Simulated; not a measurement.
trans-Ru(SnMe3)2(CO)4 (C₁₀H₁₈O₄RuSn₂). Charge 0, multiplicity 3. Geometry PBE-D4/def2-SVP; atoms count from 1.

```
atom   x (Å)   y (Å)   z (Å)
 Ru1  -0.035  -0.003   0.019
 Sn2   0.827  -2.324   1.187
  C3   2.959  -2.517   0.783
  C4   0.426  -2.180   3.323
  C5  -0.286  -3.958   0.271
  H6   3.334  -3.454   1.243
  H7   3.503  -1.653   1.208
  H8   3.125  -2.553  -0.310
  H9   0.966  -1.314   3.750
 H10  -0.660  -2.051   3.491
 H11   0.768  -3.111   3.818
 H12  -1.369  -3.829   0.457
 H13  -0.102  -3.965  -0.820
 H14   0.054  -4.918   0.709
Sn15  -0.814   2.324  -1.194
 C16   0.200   3.961  -0.175
 C17  -0.253   2.229  -3.296
 C18  -2.974   2.472  -0.947
 H19  -0.115   4.922  -0.630
 H20   1.296   3.847  -0.274
 H21  -0.071   3.955   0.898
 H22   0.845   2.124  -3.384
 H23  -0.741   1.361  -3.778
 H24  -0.576   3.162  -3.800
 H25  -3.469   1.608  -1.429
 H26  -3.221   2.480   0.132
 H27  -3.329   3.412  -1.414
 C28   0.209  -0.868  -1.711
 O29   0.206  -1.443  -2.734
 C30  -0.280   0.862   1.749
 O31  -0.284   1.435   2.772
 C32   1.735   0.771   0.282
 O33   2.744   1.291   0.579
 C34  -1.804  -0.778  -0.243
 O35  -2.815  -1.298  -0.532
```

In the def2 sets Ru, Sn take a core potential; there is no spin–orbit coupling. Single mean-field runs in def2-TZVP are fitted with def2-universal-jkfit. The name describes the singlet; other states may take another shape. At PBE0-D4/def2-TZVP a singlet of charge 0 lies 2.94 eV below the triplet, each at its own geometry.

Question: Estimate the Mulliken populations of the heavy atoms from the PBE0/def2-TZVP orbitals of the program.

Answer: 
| atom | charge (e) | spin (α − β) | d electrons |
| --- | --- | --- | --- |
| Ru1 | -0.14 | 0.03 | 6.93 |
| Sn2 | 0.89 | 0.23 | – |
| C3 | -0.64 | 0.02 | – |
| C4 | -0.64 | 0.03 | – |
| C5 | -0.64 | 0.03 | – |
| Sn15 | 0.89 | 0.23 | – |
| C16 | -0.64 | 0.03 | – |
| C17 | -0.64 | 0.02 | – |
| C18 | -0.64 | 0.03 | – |
| C28 | 0.02 | 0.20 | – |
| O29 | -0.16 | 0.13 | – |
| C30 | 0.01 | 0.20 | – |
| O31 | -0.16 | 0.13 | – |
| C32 | 0.02 | 0.20 | – |
| O33 | -0.16 | 0.13 | – |
| C34 | 0.02 | 0.20 | – |
| O35 | -0.16 | 0.13 | – |
Mulliken values depend strongly on the basis.

Question: Where does the spin sit?

Answer: Summed by element: Ru 0.03, Sn 0.47, C 0.97, H 0.03, O 0.50, of 2 unpaired in all. Largest on single atoms: Sn15 0.23, Sn2 0.23, C32 0.20.

Question: And the Mayer bond orders between heavy atoms (over 0.3)?

Answer: Ru1–Sn2 0.56 (2.74 Å); Ru1–Sn15 0.56 (2.74 Å); Ru1–C28 0.95 (1.95 Å); Ru1–C30 0.94 (1.95 Å); Ru1–C32 0.94 (1.95 Å); Ru1–C34 0.94 (1.95 Å); Sn2–C3 0.88 (2.18 Å); Sn2–C4 0.88 (2.18 Å); Sn2–C5 0.88 (2.18 Å); Sn15–C16 0.88 (2.18 Å); Sn15–C17 0.88 (2.18 Å); Sn15–C18 0.88 (2.18 Å); C28–O29 2.14 (1.17 Å); C30–O31 2.14 (1.17 Å); C32–O33 2.14 (1.17 Å); C34–O35 2.14 (1.17 Å).
